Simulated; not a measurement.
Results of a calculation; reference values are marked as such.
Pr4+, 55 electrons, occupied as [Xe] 4f1. Code: a radial shooting solver on a logarithmic mesh with Libxc functionals. Model: non-relativistic Kohn-Sham, exchange-only B88, spin-unpolarised, spherical densities, point nucleus; relativity is left out, which matters for an element this heavy.

Normalised radial functions P(r) = r R(r), r in bohr:

r	4d	5d
0.002804	0.0001	0.0000
0.00377	0.0002	0.0001
0.005069	0.0004	0.0001
0.006815	0.0010	0.0003
0.009163	0.0023	0.0008
0.01232	0.0052	0.0018
0.01656	0.0116	0.0041
0.02245	0.0258	0.0090
0.03018	0.0542	0.0190
0.04057	0.1084	0.0379
0.05455	0.2038	0.0712
0.07334	0.3518	0.1227
0.09861	0.5419	0.1881
0.1326	0.7114	0.2443
0.1797	0.7270	0.2429
0.2416	0.4346	0.1296
0.3248	-0.1867	-0.0959
0.4366	-0.9013	-0.3267
0.5871	-1.3050	-0.3775
0.7893	-1.1756	-0.1359
1.061	-0.7141	0.2997
1.438	-0.2805	0.6878
1.934	-0.0693	0.7845
2.6	-0.0093	0.5885
3.495	-0.0006	0.2897
4.699	0.0000	0.0851
6.318	0.0000	0.0127
8.494	0.0000	0.0008

4d: eigenvalue -163.32 eV, 1 radial node at r = 0.300 bohr, <r> = 0.714 bohr, 90 % of the charge inside 1.07 bohr. 5d (empty): eigenvalue -35.522 eV, 2 radial nodes at r = 0.290, 0.872 bohr, <r> = 2.07 bohr, 90 % of the charge inside 3.04 bohr.

The run behind this took 0.11 s on one thread (processor not recorded).
